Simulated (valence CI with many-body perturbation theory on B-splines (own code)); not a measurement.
Forbidden lines of Db⁶⁵⁺

Method: relativistic CI+MBPT: four valence electrons over a frozen Dirac-Fock core [Kr], a basis of 9 s, 9 p, 10 d, 8 f, 5 g, 3 h, 1 i functions for each j, with the one-electron correlation potential Σ1, the two-electron term Σ2, the three-electron term Σ3, Breit, model QED; selected CI, second order for the rest (own B-spline code, finite nucleus).

No measured spectrum was set against this ion. As an estimate, large intervals hold to a few tenths of a per cent, small ones and those within an open d or f shell to about a per cent. The list stops below the first excitations out of the core. Only levels of the ground parity were solved; by the run's estimate the other parity begins above the list, which can be wrong where configurations are misplaced.

Lines 1 to 13 of 13 in falling wavelength, among levels below 227.81 eV, chosen from the decays that carry over 1 % of a level's rate. Wavelengths and rates use the calculated energies. Electric multipoles are in the length gauge, E1 and E2 with the static RPA response of the core. Weak lines are less certain than strong ones. Lines between different terms over intervals too small for the method are left out, as are lines whose strength nearly cancels. The highest levels of a list are the least certain. Branching is blank where the lifetime is uncertain.

Levels are named by their leading jj configuration (3d3/2^4 stands for four electrons in 3d with j = 3/2), which in mixed levels can hold well under half, so a name can repeat and another be missing.

| λ vac (Å) | Upper | Lower | Type | A (s⁻¹) | Branch % |
| --- | --- | --- | --- | --- | --- |
| 6997 | (4d3/2^3 4d5/2) J=3 | (4d3/2^3 4d5/2) J=2 | M1 | 2.42e+01 |  |
| 2882 | (4d3/2^3 4d5/2) J=3 | (4d3/2^3 4d5/2) J=4 | M1 | 2.64e+02 |  |
| 1175 | (4d3/2^3 4d5/2) J=2 | (4d3/2^3 4d5/2) J=1 | M1 | 5.72e+03 | 15.8 |
| 122.2 | (4d3/2^2 4d5/2^2) J=2 | (4d3/2^3 4d5/2) J=3 | M1 | 5.17e+05 | 2.1 |
| 120.1 | (4d3/2^2 4d5/2^2) J=2 | (4d3/2^3 4d5/2) J=2 | M1 | 3.90e+06 | 16.0 |
| 118.9 | (4d3/2^2 4d5/2^2) J=4 | (4d3/2^3 4d5/2) J=3 | M1 | 1.56e+06 | 10.3 |
| 117.8 | (4d3/2^2 4d5/2^2) J=3 | (4d3/2^3 4d5/2) J=3 | M1 | 8.83e+06 | 58.2 |
| 115.8 | (4d3/2^2 4d5/2^2) J=3 | (4d3/2^3 4d5/2) J=2 | M1 | 6.19e+06 | 40.8 |
| 114.2 | (4d3/2^2 4d5/2^2) J=4 | (4d3/2^3 4d5/2) J=4 | M1 | 1.36e+07 | 89.6 |
| 114.1 | (4d3/2^3 4d5/2) J=1 | (4d3/2^4) J=0 | M1 | 1.52e+07 | 100.0 |
| 109.0 | (4d3/2^2 4d5/2^2) J=2 | (4d3/2^3 4d5/2) J=1 | M1 | 2.00e+07 | 81.9 |
| 108.4 | (4d3/2^2 4d5/2^2) J=0 | (4d3/2^3 4d5/2) J=1 | M1 | 3.12e+07 | 100.0 |
| 104.0 | (4d3/2^3 4d5/2) J=2 | (4d3/2^4) J=0 | E2 | 3.04e+04 | 84.2 |

Run time: the calculation behind this took 1.8 min on one thread of Arm Neoverse V1. The host was shared with other jobs.
